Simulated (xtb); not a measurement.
xtb input (GFN2-xTB):

```bash
xtb mol.xyz --gfn 2 --sp --chrg -1 --uhf 0
```
mol.xyz:
```
17

C      2.63374915     0.00260165    -0.52504426
C      1.14168075     0.31489507    -0.63145777
C      0.29658534    -0.38935146     0.43612118
C     -1.19204730    -0.07325186     0.33044447
C     -1.61627854     1.04093550     1.04788325
C     -1.92059094    -0.91133522    -0.50797020
H      3.03066208     0.30758182     0.44875890
H      3.21766414     0.51515787    -1.29669235
H      2.81880605    -1.07166530    -0.62774749
H      0.76759569     0.02186269    -1.61597562
H      0.97811399     1.39235768    -0.54465482
H      0.45122721    -1.47153454     0.34661841
H      0.66680733    -0.09468878     1.42555719
H     -2.63923637     1.39938192     0.99577957
H     -0.92807053     1.59275152     1.67801403
H     -1.44915477    -1.75575468    -0.99785037
H     -2.97300578    -0.74241249    -0.71166741
```

Output:

```
-----------------------------------------------------------
     |                   =====================                   |
     |                           x T B                           |
     |                   =====================                   |
     |                         S. Grimme                         |
     |          Mulliken Center for Theoretical Chemistry        |
     |                    University of Bonn                     |
      -----------------------------------------------------------

   xtb is free software: you can redistribute it and/or modify it under
   the terms of the GNU Lesser General Public License as published by
   the Free Software Foundation, either version 3 of the License, or
   (at your option) any later version.

   xtb is distributed in the hope that it will be useful,
   but WITHOUT ANY WARRANTY; without even the implied warranty of
   MERCHANTABILITY or FITNESS FOR A PARTICULAR PURPOSE.  See the
   GNU Lesser General Public License for more details.

   Cite this work as:
   * C. Bannwarth, E. Caldeweyher, S. Ehlert, A. Hansen, P. Pracht,
     J. Seibert, S. Spicher, S. Grimme, WIREs Comput. Mol. Sci., 2020, 11,
     e01493. DOI: 10.1002/wcms.1493

   for GFN2-xTB:
   * C. Bannwarth, S. Ehlert and S. Grimme., J. Chem. Theory Comput., 2019,
     15, 1652-1671. DOI: 10.1021/acs.jctc.8b01176
   for GFN1-xTB:
   * S. Grimme, C. Bannwarth, P. Shushkov, J. Chem. Theory Comput., 2017,
     13, 1989-2009. DOI: 10.1021/acs.jctc.7b00118
   for GFN0-xTB:
   * P. Pracht, E. Caldeweyher, S. Ehlert, S. Grimme, ChemRxiv, 2019, preprint.
     DOI: 10.26434/chemrxiv.8326202.v1
   for GFN-FF:
   * S. Spicher and S. Grimme, Angew. Chem. Int. Ed., 2020, 59, 15665-15673.
     DOI: 10.1002/anie.202004239

   for ALPB and GBSA implicit solvation:
   * S. Ehlert, M. Stahn, S. Spicher, S. Grimme, J. Chem. Theory Comput.,
     2021, 17, 4250-4261. DOI: 10.1021/acs.jctc.1c00471

   for ddCOSMO and CPCM-X implicit solvation:
   * M. Stahn, S. Ehlert, S. Grimme, J. Phys. Chem. A,
     2023, XX, XXXX-XXXX. DOI: 10.1021/acs.jpca.3c04382

   for DFT-D4:
   * E. Caldeweyher, C. Bannwarth and S. Grimme, J. Chem. Phys., 2017,
     147, 034112. DOI: 10.1063/1.4993215
   * E. Caldeweyher, S. Ehlert, A. Hansen, H. Neugebauer, S. Spicher,
     C. Bannwarth and S. Grimme, J. Chem. Phys., 2019, 150, 154122.
     DOI: 10.1063/1.5090222
   * E. Caldeweyher, J.-M. Mewes, S. Ehlert and S. Grimme, Phys. Chem. Chem. Phys.
     2020, 22, 8499-8512. DOI: 10.1039/D0CP00502A

   for sTDA-xTB:
   * S. Grimme and C. Bannwarth, J. Chem. Phys., 2016, 145, 054103.
     DOI: 10.1063/1.4959605

   in the mass-spec context:
   * V. Asgeirsson, C. Bauer and S. Grimme, Chem. Sci., 2017, 8, 4879.
[...]

         #    Occupation            Energy/Eh            Energy/eV
      -------------------------------------------------------------
         1        2.0000           -0.4753454             -12.9348
       ...           ...                  ...                  ...
         6        2.0000           -0.3449318              -9.3861
         7        2.0000           -0.3286569              -8.9432
         8        2.0000           -0.3275873              -8.9141
         9        2.0000           -0.3065712              -8.3422
        10        2.0000           -0.2903182              -7.9000
        11        2.0000           -0.2836753              -7.7192
        12        2.0000           -0.2682725              -7.3001
        13        2.0000           -0.2537805              -6.9057
        14        2.0000           -0.2209624              -6.0127
        15        2.0000           -0.2018534              -5.4927
        16        2.0000           -0.1982895              -5.3957
        17        2.0000           -0.1587507              -4.3198
        18        2.0000           -0.0473148              -1.2875 (HOMO)
        19                          0.0861005               2.3429 (LUMO)
        20                          0.2395245               6.5178
        21                          0.2729575               7.4276
        22                          0.2759230               7.5082
        23                          0.2950469               8.0286
        24                          0.3211146               8.7380
        25                          0.3231740               8.7940
        26                          0.3548365               9.6556
        27                          0.3551319               9.6636
        28                          0.3893093              10.5936
        29                          0.4009729              10.9110
       ...                                ...                  ...
        35                          0.8235162              22.4090
      -------------------------------------------------------------
                  HL-Gap            0.1334153 Eh            3.6304 eV
             Fermi-level            0.0193929 Eh            0.5277 eV

     #   Z          covCN         q      C6AA      α(0)
     1   6 C        3.748    -0.084    22.165     6.715
     2   6 C        3.799    -0.043    21.340     6.577
     3   6 C        3.812    -0.042    21.319     6.572
     4   6 C        2.937    -0.026    28.644     8.778
     5   6 C        2.840    -0.226    34.057     9.564
     6   6 C        2.840    -0.226    34.058     9.564
     7   1 H        0.924     0.011     2.869     2.649
     8   1 H        0.924    -0.000     3.066     2.738
     9   1 H        0.924     0.011     2.869     2.649
    10   1 H        0.924     0.016     2.797     2.615
    11   1 H        0.924     0.016     2.798     2.616
    12   1 H        0.924    -0.016     3.354     2.864
    13   1 H        0.924    -0.016     3.350     2.862
    14   1 H        0.925    -0.090     5.231     3.577
    15   1 H        0.925    -0.097     5.460     3.654
    16   1 H        0.925    -0.097     5.461     3.654
    17   1 H        0.925    -0.090     5.231     3.577

 Mol. C6AA /au·bohr⁶  :       2734.477341
 Mol. C8AA /au·bohr⁸  :      57883.640430
 Mol. α(0) /au        :         81.224875

Wiberg/Mayer (AO) data.
largest (>0.10) Wiberg bond orders for each atom

 ---------------------------------------------------------------------------
     #   Z sym  total        # sym  WBO       # sym  WBO       # sym  WBO
 ---------------------------------------------------------------------------
     1   6 C    3.996 --     2 C    1.014     9 H    0.989     7 H    0.989
                             8 H    0.988
     2   6 C    3.991 --     1 C    1.014     3 C    0.996    11 H    0.979
                            10 H    0.979
     3   6 C    3.977 --     2 C    0.996     4 C    0.979    13 H    0.976
                            12 H    0.976
     4   6 C    3.959 --     5 C    1.480     6 C    1.480     3 C    0.979
     5   6 C    3.758 --     4 C    1.480    14 H    0.975    15 H    0.973
                             6 C    0.293
     6   6 C    3.758 --     4 C    1.480    17 H    0.975    16 H    0.973
                             5 C    0.293
     7   1 H    1.000 --     1 C    0.989
     8   1 H    0.999 --     1 C    0.988
     9   1 H    1.000 --     1 C    0.989
    10   1 H    1.000 --     2 C    0.979
    11   1 H    1.000 --     2 C    0.979
    12   1 H    1.000 --     3 C    0.976
    13   1 H    1.000 --     3 C    0.976
    14   1 H    0.992 --     5 C    0.975
    15   1 H    0.991 --     5 C    0.973
    16   1 H    0.991 --     6 C    0.973
    17   1 H    0.992 --     6 C    0.975
 ---------------------------------------------------------------------------

Topologies differ in total number of bonds
Writing topology from bond orders to xtbtopo.mol

molecular dipole:
                 x           y           z       tot (Debye)
 q only:        2.573      -0.055      -0.442
Note: The following floating-point exceptions are signalling: IEEE_UNDERFLOW_FLAG IEEE_DENORMAL
normal termination of xtb
   full:        2.807      -0.063      -0.479       7.239
molecular quadrupole (traceless):
                xx          xy          yy          xz          yz          zz
 q only:       -9.240       0.059       3.652       1.726      -4.988       5.588
  q+dip:       -9.208      -0.375       4.239       2.693      -2.881       4.969
   full:       -8.787      -0.414       3.902       2.516      -3.360       4.885

           -------------------------------------------------
          | TOTAL ENERGY              -18.549034021871 Eh   |
          | GRADIENT NORM               0.023952540073 Eh/α |
          | HOMO-LUMO GAP               3.630416091597 eV   |
           -------------------------------------------------

------------------------------------------------------------------------
------------------------------------------------------------------------
 total:
 SCF:
```
